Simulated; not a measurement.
Total energies of Cu(acac)(C2Me2) (C9H13CuO2) from the program at PBE-D4/def2-SVP, gas phase (1 Eh = 27.2114 eV = 2625.5 kJ/mol). The reference geometry is relaxed at PBE-D4/def2-SVP.

```
atom   x (Å)   y (Å)   z (Å)
 Cu1   0.032  -0.766   0.309
  O2  -1.404   0.549   0.316
  C3  -1.256   1.699  -0.226
  C4  -2.454   2.629  -0.143
  C5  -0.090   2.172  -0.879
  C6   1.125   1.465  -1.052
  C7   2.256   2.160  -1.790
  O8   1.370   0.275  -0.648
  H9  -2.218   3.512   0.488
 H10  -2.735   3.012  -1.144
 H11  -3.311   2.090   0.301
 H12  -0.133   3.192  -1.291
 H13   1.969   2.363  -2.843
 H14   3.155   1.518  -1.779
 H15   2.494   3.139  -1.325
 C16   0.698  -2.548   0.793
 C17   2.022  -3.119   0.497
 C18  -0.492  -2.427   1.215
 C19  -1.780  -2.724   1.861
 H20   2.832  -2.468   0.884
 H21   2.135  -4.127   0.948
 H22   2.180  -3.206  -0.597
 H23  -1.811  -3.769   2.233
 H24  -2.624  -2.577   1.156
 H25  -1.960  -2.043   2.718
```

```json
{"state": "charge 0 singlet", "geometry": "reference", "energy (Eh)": "-2140.33584"}
{"state": "charge 1 doublet", "geometry": "reference", "energy (Eh)": "-2140.06714"}
{"state": "charge -1 doublet", "geometry": "reference", "energy (Eh)": "-2140.29907"}
{"state": "free Cu atom (doublet)", "geometry": "–", "energy (Eh)": "-1639.97485"}
{"state": "free O atom (triplet)", "geometry": "–", "energy (Eh)": "-74.91467"}
{"state": "free C atom (triplet)", "geometry": "–", "energy (Eh)": "-37.75124"}
{"state": "free H atom (doublet)", "geometry": "–", "energy (Eh)": "-0.49863"}
```

Task: Work out the vertical ionisation energy to the doublet.

Result: E(charge 1 doublet) − E(charge 0 singlet) = -2140.06714 − (-2140.33584) = 0.26870 Eh = 7.31 eV. For comparison, −ε of the highest occupied level is 4.77 eV at this level, 2.54 eV less.

Task: Work out the vertical electron affinity, to the doublet.

Result: E(charge 0 singlet) − E(charge -1 doublet) = -2140.33584 − (-2140.29907) = -0.03677 Eh = -1.00 eV; negative, so the extra electron isn't bound. The basis lacks diffuse functions, which makes affinities too small.

Task: Give the fundamental gap IE − EA, the Mulliken electronegativity (IE + EA)/2 and the hardness (IE − EA)/2.

Result: From the values in Eh: IE − EA = 0.26870 − (-0.03677) = 0.30547 Eh = 8.31 eV; (IE + EA)/2 = 3.16 eV; (IE − EA)/2 = 4.16 eV. The HOMO–LUMO gap of the same run is 3.33 eV, 4.98 eV smaller than the fundamental gap.

Task: What is the binding energy per atom against free atoms?

Result: Atoms: 1 × (-1639.97485) + 2 × (-74.91467) + 9 × (-37.75124) + 13 × (-0.49863) = -2136.04754 Eh. Binding: -2136.04754 − (-2140.33584) = 4.28830 Eh = 116.69 eV, or 4.67 eV for each of 25 atoms (no zero-point energy, no counterpoise term).

At PBE-D4/def2-SVP the gap within one spin of the charge 1 doublet nearly closes, so an electron or hole may be smeared out by delocalisation error. At PBE-D4/def2-SVP the gap within one spin of the charge -1 doublet nearly closes, so an electron or hole may be smeared out by delocalisation error. At PBE-D4/def2-SVP the highest occupied level of the charge -1 doublet lies above zero (up to 3.31 eV). By energy differences it is unbound by 1.00 eV (vertical, to the charge 0 singlet, at PBE-D4/def2-SVP) and held by the finite basis.

Cost: 3 timed runs behind this (PBE-D4/def2-SVP single point; inputs of 25 atoms) took 2.3 to 11 s of wall time each, on 4 threads of AMD EPYC 9R45. Launch command: `dft run in.yaml --threads 4 --pin off --events-out ev --progress --plain --max-ram 6963MiB`. The hosts were shared, and the program was a development build.
